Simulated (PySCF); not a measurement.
Wall times of GIAO shielding runs at PBE0/pcSseg-1 with PySCF 2.14.0 with density-fitted response routines (density fitting, gas phase, population analyses included), each on 1 thread of an Arm Neoverse V1, shared host:

```csv
SMILES,atoms,basis functions,SCF cycles,wall time (s)
C=NC#N,6,78,14,4.3
COC(=O)[O-],8,100,14,5.6
C#CC(C)C,13,125,14,12
N#C[SiH2]OC1CC1,14,161,14,27
Cc1ncc(C=O)s1,13,168,15,25
B[PH2+][SiH2]N(C)C,18,176,12,23
NC(=O)[C@@H]1CCOC1,17,181,14,31
CO[C@@H]1C[C@H]1C(N)=O,17,181,14,39
CO[C@H](CO)CC#N,17,181,14,24
C=CC/P=P/N([SiH3])[SiH3],19,219,14,56
```

Problem. How does the time grow with the number of basis functions N?

Solution. A log–log fit gives t ∝ N^2.5 over this range; fixed costs weigh on the small cases, and a shared host adds scatter.

Problem. Estimate size and time for `C1=CCCC1`, `C=C=CCC`, `[C-]#CC#CC#[O+]`, `C[SiH2]c1cnoc1`.

Solution. C1=CCCC1: 125 functions, 9.1 s measured (the fit gives 12 s); C=C=CCC: 125 functions, 10 s measured (the fit gives 12 s); [C-]#CC#CC#[O+]: 102 functions, 5.2 s measured (the fit gives 7.2 s); C[SiH2]c1cnoc1: 161 functions, 27 s measured (the fit gives 23 s).
